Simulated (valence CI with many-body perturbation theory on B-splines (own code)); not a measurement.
The numbers below are computed, except where a source is named.
**Rn⁵⁵⁺: magnetic and hyperfine properties of the levels**

Method: configuration interaction combined with many-body perturbation theory (CI+MBPT): three valence electrons over a frozen Dirac-Fock core [Ar] 3d10, radial functions for each j: 11 s, 11 p, 9 d, 7 f, 5 g, 2 h, 1 i, with the one-electron correlation potential Σ1 (screened to all orders), the two-electron term Σ2, the three-electron term Σ3, Breit, model QED; selected single and double excitations, second order for the rest (own B-spline code, finite nucleus).

No measured spectrum was set against this ion. As an estimate, large intervals hold to a few tenths of a per cent, small ones and those within an open d or f shell to about a per cent.

A/g_I is the dipole constant over the nuclear g factor μ/I (μ in nuclear magnetons, uniformly magnetised nucleus), B/Q the quadrupole constant per barn. Both hold the static response of the core; the bare values leave it out. Large factors of s and p1/2 electrons are usually good to 5 to 10 %; those of open d and f shells near neutrality can be off by tens of per cent, and small factors of p3/2, d and f electrons come from cancelling terms and can be off by a factor of two or in sign, in half-filled shells by more. B is blank for J = 1/2, where it vanishes, and for nearly pure S terms. Energies count from the lowest level.

Levels are named by their leading jj configuration (3d3/2^4 stands for four electrons in 3d with j = 3/2), which in mixed levels can hold well under half, so a name can repeat and another be missing. Letters in brackets count levels of one name in rising energy.

```csv
Level,E (Ry),g,A/g_I (MHz),A/g_I bare,B/Q (MHz/b),B/Q bare
(4s^2 4p1/2) J=1/2,0.000,0.655,1240000,1210000,,
(4s 4p1/2^2) J=1/2,9.515,2.107,3620000,3510000,,
(4s^2 4p3/2) J=3/2,16.128,1.327,110000,106000,229000,223000
(4s 4p1/2 4p3/2) J=3/2 [a],24.367,1.639,799000,776000,186000,181000
(4s 4p1/2 4p3/2) J=5/2,25.159,1.342,1030000,1000000,186000,181000
(4s 4p1/2 4p3/2) J=3/2 [b],26.234,0.997,47600,46100,127000,123000
(4s 4p1/2 4p3/2) J=1/2,26.409,1.271,-1400000,-1360000,,
(4s^2 4d3/2) J=3/2,31.219,0.806,42000,42500,38600,38400
(4s^2 4d5/2) J=5/2,34.426,1.202,39800,39800,38400,38000
(4p1/2^2 4p3/2) J=3/2,35.703,1.318,110000,107000,216000,210000
(4s 4p1/2 4d3/2) J=3/2 [a],38.720,0.506,-320000,-310000,43900,43300
(4s 4p1/2 4d3/2) J=5/2,39.447,1.026,986000,958000,19300,19600
(4s 4p1/2 4d3/2) J=1/2,40.630,0.410,-1530000,-1480000,,
(4s 4p1/2 4d3/2) J=3/2 [b],40.810,1.270,979000,953000,28600,28100
(4s 4p3/2^2) J=5/2,41.010,1.435,812000,789000,51600,50200
(4s 4p3/2^2) J=1/2,42.514,1.934,3650000,3550000,,
(4s 4p3/2^2) J=3/2,42.812,1.196,-593000,-577000,-35700,-34900
(4s 4p1/2 4d5/2) J=5/2 [a],42.828,1.361,348000,340000,41700,41200
(4s 4p1/2 4d5/2) J=7/2,43.389,1.240,703000,684000,11900,12200
(4s 4p1/2 4d5/2) J=5/2 [b],43.934,1.035,-6020,-4360,48500,47600
(4s 4p1/2 4d5/2) J=3/2,44.089,1.110,-856000,-830000,16700,16700
(4p1/2^2 4d3/2) J=3/2,49.742,0.779,55100,53900,41000,40700
(4s^2 4f5/2) J=5/2,49.935,0.853,1700,3000,17100,15600
(4s^2 4f7/2) J=7/2,50.990,1.140,16200,16800,15600,13500
(4p1/2 4p3/2^2) J=3/2,51.523,1.435,-114000,-110000,17600,17100
(4p1/2 4p3/2^2) J=5/2,51.630,1.178,344000,334000,16200,15800
(4p1/2 4p3/2^2) J=1/2,52.322,0.658,1230000,1200000,,
(4p1/2^2 4d5/2) J=5/2,53.684,1.191,5180,7470,34300,34000
(4s 4p3/2 4d3/2) J=3/2 [a],55.619,1.298,454000,441000,-5260,-5560
(4s 4p3/2 4d3/2) J=1/2 [a],55.630,2.264,1800000,1750000,,
(4s 4p3/2 4d3/2) J=5/2 [a],55.642,1.243,544000,529000,77700,75500
(4s 4p3/2 4d3/2) J=7/2,56.006,1.241,576000,560000,234000,228000
(4s 4p3/2 4d3/2) J=3/2 [b],57.043,0.979,132000,129000,-125000,-121000
(4s 4p3/2 4d3/2) J=1/2 [b],57.670,0.583,626000,610000,,
(4s 4p3/2 4d3/2) J=5/2 [b],57.696,0.950,-200000,-194000,152000,149000
(4s 4p3/2 4d5/2) J=9/2,58.006,1.327,454000,442000,277000,270000
(4s 4p1/2 4f5/2) J=5/2 [a],58.311,0.717,-204000,-198000,10800,9500
(4s 4p1/2 4f5/2) J=7/2,58.869,1.002,668000,649000,-10900,-11600
(4s 4p3/2 4d5/2) J=5/2 [a],59.047,1.352,709000,690000,-127000,-124000
(4s 4p1/2 4f5/2) J=5/2 [b],59.287,1.053,463000,451000,34800,33200
```

The run behind this took 96 s on one thread of Arm Neoverse V2. The host was shared with other jobs.
